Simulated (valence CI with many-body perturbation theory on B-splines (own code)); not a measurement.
**Forbidden lines of Pa18+**

Computed by valence CI with perturbative core correlation (CI+MBPT): five valence electrons over a frozen Dirac-Fock core [Xe] 4f14, radial functions for each j: 7 s, 7 p, 8 d, 6 f, 4 g, 1 h, with the one-electron correlation potential Σ1, the two-electron term Σ2, the three-electron term Σ3, Breit, model QED; selected CI, second order for the rest, scaled by the run's own slope (own B-spline code, finite nucleus).

No measured spectrum was set against this ion. As an estimate, terms of the open shell hold to 2 to 4 % of their energy, and close levels can change places. Among the levels kept, up to 720 cm⁻¹ of a level comes from second order outside the variational space, and about a tenth of that is noise between levels of different J, which matters for small intervals. Excitations out of the core, of the other parity, are not computed and may begin above about 72.9 eV (a cautious bound); beyond it only levels of the ground parity were kept, without lifetimes.

Lines 1 to 50 of 120 in falling wavelength, among levels below 72.95 eV, chosen from the decays that carry over 1 % of a level's rate. Wavelengths and rates use the calculated energies, so an error of 3000 cm⁻¹ moves a line at 21190 Å by 64 % and its rate by three times that or more. Electric multipoles are in the length gauge, E1 and E2 with the static RPA response of the core. Weak lines are less certain than strong ones. Lines between different terms over intervals too small for the method are left out, as are lines whose strength nearly cancels. Branching is blank where the lifetime is uncertain.

Levels are named by their leading jj configuration (3d3/2^4 stands for four electrons in 3d with j = 3/2), which in mixed levels can hold well under half, so a name can repeat and another be missing. Letters in brackets count levels of one name in rising energy.

| λ vac (Å) | Upper | Lower | Type | A (s⁻¹) | Branch % |
| --- | --- | --- | --- | --- | --- |
| 21190 | (5d3/2^3 5d5/2^2) J=11/2 | (5d3/2^3 5d5/2^2) J=7/2 [a] | E2 | 2.87e-07 |  |
| 16760 | (5d3/2^3 5d5/2^2) J=9/2 | (5d3/2^3 5d5/2^2) J=11/2 | M1 | 2.13e+00 | 10.6 |
| 11280 | (5d3/2^3 5d5/2^2) J=7/2 [b] | (5d3/2^3 5d5/2^2) J=5/2 [b] | M1 | 5.30e+00 | 2.4 |
| 9358 | (5d3/2^3 5d5/2^2) J=9/2 | (5d3/2^3 5d5/2^2) J=7/2 [a] | M1 | 1.45e+01 | 72.0 |
| 8019 | (5d3/2^3 5d5/2^2) J=5/2 [b] | (5d3/2^3 5d5/2^2) J=3/2 [a] | M1 | 1.87e+01 | 2.8 |
| 6181 | (5d3/2^3 5d5/2^2) J=1/2 | (5d3/2^3 5d5/2^2) J=3/2 [a] | M1 | 1.17e+02 | 92.8 |
| 4889 | (5d3/2^3 5d5/2^2) J=7/2 [a] | (5d3/2^3 5d5/2^2) J=5/2 [a] | M1 | 9.46e+01 | 3.2 |
| 4267 | (5d3/2^3 5d5/2^2) J=7/2 [b] | (5d3/2^3 5d5/2^2) J=7/2 [a] | M1 | 3.13e+01 | 14.2 |
| 3716 | (5d3/2^2 5d5/2^3) J=1/2 [a] | (5d3/2^3 5d5/2^2) J=3/2 [b] | M1 | 1.91e+02 | 2.2 |
| 3647 | (5d3/2^2 5d5/2^3) J=1/2 [b] | (5d3/2^2 5d5/2^3) J=3/2 [a] | M1 | 2.05e+02 | 2.4 |
| 3597 | (5d3/2^3 5d5/2^2) J=3/2 [b] | (5d3/2^3 5d5/2^2) J=1/2 | M1 | 2.84e+01 | 2.1 |
| 3448 | (5d3/2^2 5d5/2^3) J=7/2 [b] | (5d3/2^2 5d5/2^3) J=7/2 [a] | M1 | 6.72e+01 | 2.4 |
| 3430 | (5d3/2^2 5d5/2^3) J=9/2 [c] | (5d3/2^2 5d5/2^3) J=9/2 [b] | M1 | 1.82e+02 | 5.3 |
| 3174 | (5d3/2^3 5d5/2^2) J=3/2 [b] | (5d3/2^3 5d5/2^2) J=5/2 [b] | M1 | 7.31e+01 | 5.3 |
| 3013 | (5d3/2^2 5d5/2^3) J=5/2 [b] | (5d3/2^3 5d5/2^2) J=3/2 [b] | M1 | 2.05e+02 | 2.7 |
| 2855 | (5d3/2^3 5d5/2^2) J=5/2 [b] | (5d3/2^3 5d5/2^2) J=5/2 [a] | M1 | 5.28e+02 | 79.2 |
| 2696 | (5d3/2^2 5d5/2^3) J=3/2 [c] | (5d3/2^2 5d5/2^3) J=1/2 [b] | M1 | 1.21e+02 | 3.1 |
| 2274 | (5d3/2^3 5d5/2^2) J=3/2 [b] | (5d3/2^3 5d5/2^2) J=3/2 [a] | M1 | 2.01e+02 | 14.6 |
| 2175 | (5d3/2^2 5d5/2^3) J=3/2 [b] | (5d3/2^2 5d5/2^3) J=5/2 [a] | M1 | 1.36e+02 | 3.2 |
| 2174 | (5d3/2^2 5d5/2^3) J=9/2 [a] | (5d3/2^3 5d5/2^2) J=7/2 [b] | M1 | 5.75e+02 | 12.2 |
| 2106 | (5d3/2^2 5d5/2^3) J=3/2 [c] | (5d3/2^2 5d5/2^3) J=5/2 [c] | M1 | 2.11e+02 | 5.4 |
| 2067 | (5d3/2^2 5d5/2^3) J=5/2 [c] | (5d3/2^3 5d5/2^2) J=3/2 [b] | M1 | 1.37e+03 | 13.8 |
| 2040 | (5d3/2^2 5d5/2^3) J=7/2 [a] | (5d3/2^3 5d5/2^2) J=5/2 [b] | M1 | 1.09e+03 | 15.7 |
| 1949 | (5d3/2^3 5d5/2^2) J=5/2 [a] | (5d3/2^4 5d5/2) J=5/2 | M1 | 5.13e+03 | 100.0 |
| 1941 | (5d3/2^2 5d5/2^3) J=5/2 [a] | (5d3/2^3 5d5/2^2) J=7/2 [a] | M1 | 9.85e+02 | 7.2 |
| 1890 | (5d3/2^2 5d5/2^3) J=7/2 [a] | (5d3/2^3 5d5/2^2) J=9/2 | M1 | 1.59e+03 | 22.9 |
| 1828 | (5d3/2^2 5d5/2^3) J=1/2 [a] | (5d3/2^3 5d5/2^2) J=1/2 | M1 | 2.98e+03 | 34.5 |
| 1791 | (5d3/2^2 5d5/2^3) J=5/2 [b] | (5d3/2^3 5d5/2^2) J=7/2 [b] | M1 | 7.93e+02 | 10.5 |
| 1790 | (5d3/2 5d5/2^4) J=7/2 [a] | (5d3/2^2 5d5/2^3) J=5/2 [c] | M1 | 1.00e+03 | 6.1 |
| 1778 | (5d3/2^2 5d5/2^3) J=11/2 | (5d3/2^3 5d5/2^2) J=9/2 | M1 | 7.13e+02 | 14.8 |
| 1734 | (5d3/2 5d5/2^4) J=5/2 [a] | (5d3/2^2 5d5/2^3) J=3/2 [a] | M1 | 1.17e+03 | 5.1 |
| 1701 | (5d3/2^2 5d5/2^3) J=1/2 [b] | (5d3/2^3 5d5/2^2) J=3/2 [b] | M1 | 9.75e+01 | 1.1 |
| 1690 | (5d3/2^2 5d5/2^3) J=3/2 [a] | (5d3/2^3 5d5/2^2) J=1/2 | M1 | 5.02e+02 | 3.5 |
| 1661 | (5d3/2 5d5/2^4) J=7/2 [a] | (5d3/2^2 5d5/2^3) J=9/2 [b] | M1 | 1.02e+03 | 6.2 |
| 1643 | (5d3/2 5d5/2^4) J=3/2 [a] | (5d3/2^2 5d5/2^3) J=5/2 [c] | M1 | 1.26e+03 | 6.1 |
| 1607 | (5d3/2^2 5d5/2^3) J=11/2 | (5d3/2^3 5d5/2^2) J=11/2 | M1 | 4.09e+03 | 85.2 |
| 1591 | (5d3/2^2 5d5/2^3) J=3/2 [a] | (5d3/2^3 5d5/2^2) J=5/2 [b] | M1 | 2.18e+03 | 15.0 |
| 1573 | (5d3/2^2 5d5/2^3) J=7/2 [a] | (5d3/2^3 5d5/2^2) J=7/2 [a] | M1 | 2.51e+03 | 36.1 |
| 1546 | (5d3/2^2 5d5/2^3) J=5/2 [b] | (5d3/2^3 5d5/2^2) J=5/2 [b] | M1 | 3.10e+03 | 40.9 |
| 1545 | (5d3/2^2 5d5/2^3) J=9/2 [a] | (5d3/2^3 5d5/2^2) J=11/2 | M1 | 1.60e+03 | 34.1 |
| 1503 | (5d3/2^3 5d5/2^2) J=3/2 [b] | (5d3/2^3 5d5/2^2) J=5/2 [a] | M1 | 1.93e+02 | 14.0 |
| 1500 | (5d3/2^2 5d5/2^3) J=9/2 [b] | (5d3/2^3 5d5/2^2) J=7/2 [b] | M1 | 8.24e+02 | 8.0 |
| 1471 | (5d3/2^2 5d5/2^3) J=5/2 [d] | (5d3/2^2 5d5/2^3) J=5/2 [b] | M1 | 7.06e+02 | 7.3 |
| 1450 | (5d3/2^2 5d5/2^3) J=3/2 [c] | (5d3/2^2 5d5/2^3) J=1/2 [a] | M1 | 4.15e+01 | 1.1 |
| 1446 | (5d3/2^2 5d5/2^3) J=7/2 [b] | (5d3/2^3 5d5/2^2) J=7/2 [b] | M1 | 8.64e+02 | 31.2 |
| 1440 | (5d3/2^2 5d5/2^3) J=9/2 [a] | (5d3/2^3 5d5/2^2) J=7/2 [a] | M1 | 2.47e+03 | 52.6 |
| 1432 | (5d3/2^2 5d5/2^3) J=5/2 [d] | (5d3/2^2 5d5/2^3) J=3/2 [a] | M1 | 2.76e+02 | 2.8 |
| 1411 | (5d3/2^2 5d5/2^3) J=1/2 [a] | (5d3/2^3 5d5/2^2) J=3/2 [a] | M1 | 5.47e+03 | 63.2 |
| 1408 | (5d3/2^2 5d5/2^3) J=5/2 [c] | (5d3/2^3 5d5/2^2) J=7/2 [b] | M1 | 2.58e+03 | 26.0 |
| 1408 | (5d3/2 5d5/2^4) J=7/2 [a] | (5d3/2^2 5d5/2^3) J=5/2 [b] | M1 | 2.67e+03 | 16.2 |

Run time: the run behind this took 24 min of wall time on one thread of Intel Xeon at 2.3 GHz. The host was shared with other jobs, which can slow a run.
